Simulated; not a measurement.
Geometry optimisation, RKS B3LYP-D4/def2-SVP.

input.yaml

```yaml
crystal:
  periodic: [false, false, false]
  atoms:
    - { symbol: C, position_ang: [2.03625, -2.31385, 2.07516] }
    - { symbol: C, position_ang: [1.61907, -1.38215, 1.35209] }
    - { symbol: Al, position_ang: [1.05792, 0.0518, 0.26222] }
    - { symbol: Si, position_ang: [-1.16007, 0.57799, -0.68483] }
    - { symbol: H, position_ang: [1.98788, 1.28638, -0.3145] }
    - { symbol: H, position_ang: [-2.01672, 1.73088, -0.26562] }
    - { symbol: H, position_ang: [-1.46292, 0.59265, -2.15165] }
    - { symbol: H, position_ang: [-2.0614, -0.54371, -0.27287] }
total_charge: -1
basis:
  gaussian: { orbitals: def2-SVP }
hamiltonian:
  xc: b3lyp
  dispersion: d4
relax:
  f_tol: 0.015
  max_steps: 40
```

Run as:

```bash
$ dft run input.yaml --threads 1 --pin off --max-ram 2048MiB --backend cpu --events-out ev --progress --plain --runs-dir out
```

Task: Where does it end, and by what steps?

Result: The run converged. Limits of this set-up: an anion without diffuse functions, the dipole of an ion depends on the origin. After 5 steps the energy has fallen by 0.253 eV; H8 moved furthest, 0.19 Å.

```
step  energy less start (eV)  largest force component (eV/Å)  accepted
   0                  0.0000                           1.897       yes
   1                 -0.2160                           0.482       yes
   2                 -0.2459                           0.250       yes
   3                 -0.2517                           0.069       yes
   4                 -0.2524                           0.039       yes
   5                 -0.2529                           0.013       yes
```

```xyz
8
Properties=species:S:1:pos:R:3
C 1.936 -2.264 2.019
C 1.597 -1.288 1.284
Al 1.084 0.117 0.220
Si -1.229 0.446 -0.633
H 2.029 1.315 -0.304
H -1.867 1.737 -0.171
H -1.315 0.549 -2.139
H -2.236 -0.613 -0.276
```

Time of the run: 21 s on 1 thread of Arm Neoverse V2, on a shared host, peak memory 0.16 GiB.
